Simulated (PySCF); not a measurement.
FK (SMILES [F][K]), singlet, geometry from GFN2-xTB (such geometries of metal compounds can be far from the true shape).

PySCF was given this input:
```python
from pyscf import gto, scf, dft

mol = gto.Mole()
mol.atom = '''
    K    -0.00000000   -0.00000000   -0.64992819
    F     0.00000000    0.00000000    1.37207062
'''
mol.basis = '6-31g**'
mol.verbose = 5
mol.build()

mf = dft.RKS(mol)
mf.xc = 'lda,vwn'
mf.kernel()
```

Task: What does this run give for the dipole moment, total energy, nuclear repulsion energy, HOMO energy, HOMO-LUMO gap, Mulliken (on the basis functions themselves) charges in atom order?

Result: 
```json
{
  "dipole_moment": "6.42 D",
  "total_energy": "-697.3651 Eh",
  "nuclear_repulsion_energy": "44.7524 Eh",
  "HOMO energy": "-3.86 eV",
  "HOMO-LUMO gap": "2.29 eV",
  "Mulliken (on the basis functions themselves) charges in atom order": "K1 0.58, F2 -0.58"
}
```
